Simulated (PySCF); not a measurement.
1-butanol (C₄H₁₀O), SMILES CCCCO.

Geometry optimised at TPSSh-D3(BJ)/def2-SVP. Other conformers were not sampled.

Two levels are set side by side: PBE/def2-TZVP (PySCF) and CAM-B3LYP/def2-TZVP (PySCF). Same geometry, gas phase. Differences are taken from unrounded values.

```json
[
 {"quantity": "orbital gap (eV)", "CAM-B3LYP": "11.15"},
 {"quantity": "highest occupied level (eV)", "CAM-B3LYP": "-9.29"},
 {"quantity": "lowest empty level (eV)", "CAM-B3LYP": "1.86"},
 {"quantity": "dipole moment (D)", "CAM-B3LYP": "1.59"},
 {"quantity": "mean polarisability (bohr³)", "CAM-B3LYP": "55.0"}
]
```

What does PBE give, and how far is it from CAM-B3LYP? (An estimate is asked for; the answer gives what the named calculation found.)


```
quantity                       PBE  PBE minus CAM-B3LYP
---------------------------  -----  -------------------
orbital gap (eV)              6.35                -4.80
highest occupied level (eV)  -6.09                 3.20
lowest empty level (eV)       0.26                -1.61
dipole moment (D)             1.46                -0.13
mean polarisability (bohr³)   57.4                  2.4
```

Without exact exchange PBE keeps part of each electron's self-repulsion, which lifts occupied levels and narrows the gap. PBE's more diffuse valence density responds more strongly to a field. Differences between two approximate levels are no errors against the true value.

Rough cost on one machine, each run with all the roots and properties that it gave: CAM-B3LYP against PBE within a factor of 2.
